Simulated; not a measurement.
In(PH3)Et3 (C6H18InP), 26 atoms. Hardware: 4 threads of Arm Neoverse V2 on a shared host.

In the def2 sets In takes a core potential; there is no spin–orbit coupling. Correlated methods freeze 15 core orbitals; core or outer-core shells of In are correlated, in sets that lack core-valence functions.

How many basis functions does each of these runs have, and roughly what does it cost? r2SCAN-D4/def2-TZVP, charge 0 triplet at the geometry of the charge 0 singlet, energy, from earlier orbitals; B97M-V/def2-TZVP, charge -1 doublet at the geometry of the charge 0 singlet, energy, from earlier orbitals; r2SCAN0-D4/def2-TZVP, charge 0 singlet, energy, from earlier orbitals; PBE-D4/def2-TZVP, charge 0 triplet at the geometry of the charge 0 singlet, energy, from earlier orbitals; r2SCAN-D4/def2-SVP, charge 0 singlet, relaxation, 6 steps; MP2/def2-SVP, charge 0 singlet, energy, from earlier orbitals; PBE0-D4/def2-TZVP, charge 0 triplet at the geometry of the charge 0 singlet, energy; PBE0-D4/def2-TZVP, charge 0 singlet, energy, from earlier orbitals; PBE-D4/def2-TZVP, charge -1 doublet at the geometry of the charge 0 singlet, energy, from earlier orbitals; B97M-V/def2-TZVP, charge 1 doublet at the geometry of the charge 0 singlet, energy, from earlier orbitals; PBE0-D4/def2-TZVP, charge 1 doublet at the geometry of the charge 0 singlet, energy; PBE0-D4/def2-SVP, charge 0 singlet, energy, from earlier orbitals.

Other jobs shared the machine, so times can vary by a factor of up to 3. A dash marks memory too small to be measured apart from the calling script's.

```
                                                                                                         run  functions  fitting or Cholesky vectors  wall time  peak host memory (GiB)
                                               MP2/def2-SVP, charge 0 singlet, energy, from earlier orbitals        218                         2324        6 s                    0.68
                                           PBE0-D4/def2-SVP, charge 0 singlet, energy, from earlier orbitals        218                         2571      6.5 s                       1
                                          PBE0-D4/def2-TZVP, charge 0 singlet, energy, from earlier orbitals        381                         2635       15 s                       2
                                       r2SCAN0-D4/def2-TZVP, charge 0 singlet, energy, from earlier orbitals        381                         2635       22 s                     2.1
                                                   r2SCAN-D4/def2-SVP, charge 0 singlet, relaxation, 6 steps        218                         2515       35 s                       –
   PBE-D4/def2-TZVP, charge 0 triplet at the geometry of the charge 0 singlet, energy, from earlier orbitals        381                         2530       44 s                     2.2
  PBE-D4/def2-TZVP, charge -1 doublet at the geometry of the charge 0 singlet, energy, from earlier orbitals        381                         2530       48 s                     2.2
   B97M-V/def2-TZVP, charge 1 doublet at the geometry of the charge 0 singlet, energy, from earlier orbitals        381                         2530       79 s                     1.4
r2SCAN-D4/def2-TZVP, charge 0 triplet at the geometry of the charge 0 singlet, energy, from earlier orbitals        381                         2530      2 min                     2.4
                         PBE0-D4/def2-TZVP, charge 1 doublet at the geometry of the charge 0 singlet, energy        381                         2635    2.6 min                     2.4
  B97M-V/def2-TZVP, charge -1 doublet at the geometry of the charge 0 singlet, energy, from earlier orbitals        381                         2530    2.9 min                     1.8
                         PBE0-D4/def2-TZVP, charge 0 triplet at the geometry of the charge 0 singlet, energy        381                         2635    6.6 min                     2.4
```
